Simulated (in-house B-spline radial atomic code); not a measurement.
**Ionising neutral uranium with different functionals**

Computed with an all-electron radial atomic-structure program (B-spline basis): scalar-relativistic (spin-free X2C) Hamiltonian, Fermi nucleus of rms radius 5.8571 fm, spin-polarised at highest spin, spherical fractional occupations for the functionals, the average over the highest-spin determinants for Hartree-Fock. The ionisation energy is the difference of two self-consistent energies, [Rn] 5f3 6d1 7s2 → [Rn] 5f3 7s2, without Breit or QED terms; ε is the level of the shell that loses the electron (its least bound occupied spin orbital). There is no spin-orbit coupling in this Hamiltonian.

Hybrids are left out here: with spherical fractional occupations of an open shell their exact exchange keeps a self-interaction that integer-occupation calculations don't have.

```json
{"method": "Hartree-Fock", "rung": "Hartree-Fock", "ΔSCF (eV)": "4.88", "-ε(6d) (eV)": "5.59"}
{"method": "LDA VWN5", "rung": "LDA", "ΔSCF (eV)": "5.86", "-ε(6d) (eV)": "2.80"}
{"method": "LDA PW92", "rung": "LDA", "ΔSCF (eV)": "5.86", "-ε(6d) (eV)": "2.79"}
{"method": "LDA exchange-only", "rung": "LDA", "ΔSCF (eV)": "4.95", "-ε(6d) (eV)": "2.02"}
{"method": "PBE", "rung": "GGA", "ΔSCF (eV)": "5.71", "-ε(6d) (eV)": "2.68"}
{"method": "PBEsol", "rung": "GGA", "ΔSCF (eV)": "5.74", "-ε(6d) (eV)": "2.70"}
{"method": "BLYP", "rung": "GGA", "ΔSCF (eV)": "5.49", "-ε(6d) (eV)": "2.44"}
{"method": "RPBE", "rung": "GGA", "ΔSCF (eV)": "5.66", "-ε(6d) (eV)": "2.65"}
{"method": "PW91", "rung": "GGA", "ΔSCF (eV)": "5.76", "-ε(6d) (eV)": "2.72"}
{"method": "BP86", "rung": "GGA", "ΔSCF (eV)": "5.84", "-ε(6d) (eV)": "2.79"}
{"method": "AM05", "rung": "GGA", "ΔSCF (eV)": "5.69", "-ε(6d) (eV)": "2.66"}
{"method": "OLYP", "rung": "GGA", "ΔSCF (eV)": "5.47", "-ε(6d) (eV)": "2.46"}
{"method": "TPSS", "rung": "meta-GGA", "ΔSCF (eV)": "5.68", "-ε(6d) (eV)": "2.67"}
{"method": "SCAN", "rung": "meta-GGA", "ΔSCF (eV)": "5.95", "-ε(6d) (eV)": "2.88"}
{"method": "r2SCAN", "rung": "meta-GGA", "ΔSCF (eV)": "5.71", "-ε(6d) (eV)": "2.73"}
{"method": "revTPSS", "rung": "meta-GGA", "ΔSCF (eV)": "5.70", "-ε(6d) (eV)": "2.69"}
```

(1) How do they compare with the NIST value?

Results:

(1) NIST lists 6.194 eV (measured, ground level to ground level). Errors run from -1.31 to -0.24 eV; SCAN is closest (-0.24 eV), but part of that can be cancellation, since the calculations leave out spin-orbit coupling, Breit-QED terms, multiplet and fine-structure energies. Hartree-Fock also lacks correlation.

Timing: 16 timed runs behind this took 0.41 to 0.8 s of wall time each (median 0.45 s), on one thread (processor not recorded).
